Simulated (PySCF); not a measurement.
C6H9ClF (doublet state).
Atom-mapped SMILES: `[CH2:1]=[C:2]([CH3:3])[C:4]([F:5])[CH2:6][CH2:7][Cl:8]` (hydrogens: H9, H10 on C1; H11, H12, H13 on C3; H14, H15 on C6; H16, H17 on C7)

Structure used (GFN2-xTB), in Å, numbered top down from 1:
```
atom  x, y, z in Å
C1    -1.172   -1.234    0.496
C2    -1.086    0.047    0.024
C3    -2.321    0.768   -0.446
C4     0.118    0.739   -0.035
F5     0.099    1.991   -0.558
C6     1.480    0.268    0.333
C7     2.129   -0.460   -0.850
Cl8    3.735   -1.088   -0.393
H9    -2.118   -1.740    0.530
H10   -0.316   -1.777    0.850
H11   -2.175    1.154   -1.453
H12   -3.178    0.102   -0.442
H13   -2.530    1.615    0.205
H14    2.095    1.130    0.599
H15    1.429   -0.405    1.189
H16    1.526   -1.313   -1.159
H17    2.277    0.216   -1.692
```

The hyperfine couplings belong to this conformer and change with its torsions.

Method: PySCF 2.14.0, UKS B3LYP, pcH-1 on C Cl F H, non-relativistic, mean-field spin-orbit, GIAO. One conformer (not necessarily the lowest) at the GFN2-xTB geometry, without solvent, vibrations or thermal averaging. The geometry wasn't refined by DFT: couplings that depend on bond lengths, twists or pyramidal angles can differ widely from those at the functional's own minimum. No stability test was run, so a lower SCF solution isn't excluded. ⟨S²⟩ is 0.775 where a pure state has 0.75.

Computed for the main isotopes (class means, splittings of 0.05 mT or more): g = 2.0035; F5 19F +100.4 MHz (3.58 mT); H9 1H -39.2 MHz (1.40 mT); H10 1H -36.7 MHz (1.31 mT); H14/H15 1H +20.7 MHz (0.74 mT); H11/H12/H13 1H -11.4 MHz (0.41 mT); H16/H17 1H -2.4 MHz (0.09 mT); 288 first-order lines, 9.16 mT wide.

**Question.** What changes when 1H at H14/H15 is replaced by 2H at both sites?

**Answer.** At a fixed geometry a is proportional to g_N: 0.85744/5.58569 = 0.1535, so a goes from +20.7 to +3.2 MHz (0.113 mT). The spin goes from 1/2 to 1, so the 1:2:1 triplet becomes a 1:2:3:2:1 quintet. The spectrum then has 480 first-order lines over 8.14 mT.

**Question.** Where do the 13C satellites of C4 appear, and how strong are they?

**Answer.** a = +70.0 MHz, or 2.50 mT in magnitude, and I = 1/2, so to first order each main line has two satellites, at ±1.25 mT. The isotope's abundance is about 1.07 %, shared among 2 lines, so each has 0.54 % of the main line's intensity.

**Question.** Where do the 13C satellites of C7 appear, and how strong are they?

**Answer.** a = +56.7 MHz, or 2.02 mT in magnitude, and I = 1/2, so to first order each main line has two satellites, at ±1.01 mT. The isotope's abundance is about 1.07 %, shared among 2 lines, so each has 0.54 % of the main line's intensity.

Nuclei that the bonding pattern makes equivalent are averaged, as if the motion that swaps them (rotation, inversion, ring flip) were fast. The three 1H nuclei of mean -11.4 MHz run from -17.7 to -2.2 MHz in the frozen geometry.

The PySCF run behind this (17 atoms in its input) needed 2.1 min (wall time) on one thread of Arm Neoverse V1, with a peak memory of 0.97 GiB. The host was shared with other jobs, which can slow a run.
